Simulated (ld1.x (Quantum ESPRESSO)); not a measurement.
**Pa (Z = 91): excitation energies, all-electron against PAW**

- Element: Pa
- Generator: ld1.x (Quantum ESPRESSO) 7.5
- Type: PAW
- Functional: PBEsol
- Relativity: scalar-relativistic
- Frozen core: [Xe] 4f14 5d10
- Valence charge: 13
- Reference configuration: 5f3 6s2 6p6 6d0 7s2 7p0
- Partial waves: 6s (bound): rcut 2.25, rcutus 2.70 bohr; 7s (bound): rcut 2.25, rcutus 2.70 bohr; 6p (bound): rcut 2.85, rcutus 3.00 bohr; 7p (bound, empty): rcut 2.85, rcutus 3.00 bohr; 6d (bound, empty): rcut 3.15, rcutus 3.60 bohr; 6d channel at 0.9 Ry: rcut 3.15, rcutus 3.60 bohr; 5f (bound): rcut 1.05, rcutus 1.25 bohr; 5f channel at 0.7 Ry: rcut 1.05, rcutus 1.25 bohr
- Local potential: all-electron potential smoothed inside 2.65 bohr (lloc = -1)
- Core correction: a·sin(br)/r model core, default radius (ld1.x builds one for every PAW set, though the input has nlcc=.false.)
- Augmentation charge: PSQ, inside the norm-conserving radii

Energies are relative to the spin-unpolarised reference configuration 5f3 6s2 6p6 6d0 7s2 7p0; without spin polarisation the order of configurations can differ from experiment.

Its overlap operator is not positive definite in a basis up to 400 Ry (lowest eigenvalue p -0.08, d -0.12), so the file is unfit for use: the generalised eigenproblem breaks down once the basis is large enough, and its test numbers describe a broken file.

```
      valence configuration  charge  ΔE all-electron (eV)  error AE − PS (meV)
    5f2 6s2 6p6 6d1 7s2 7p0       0                -0.797                  +49
    5f2 6s2 6p6 6d1 7s1 7p0      +1                 5.831                  +47
    5f2 6s2 6p6 6d1 7s0 7p0      +2                17.643                  +44
    5f2 6s2 6p6 6d0 7s2 7p0      +1                 4.616                  +49
5f2 6s2 6p6 6d1.5 7s1.5 7p0       0                 0.124                  +47
    5f2 6s2 6p6 6d1 7s1 7p1       0                 2.335                  +49
    5f2 6s2 6p6 6d2 7s1 7p0       0                 1.077                  +46
```

ld1.x printed “convergence not achieved” for 7 of the counted tests; their residual had stalled under 1e-8, short of the target of 1e-14.

The ghost test of this file was not conclusive.

Cost: the calculation behind this took 8.8 s (wall time) on one thread (processor not recorded).
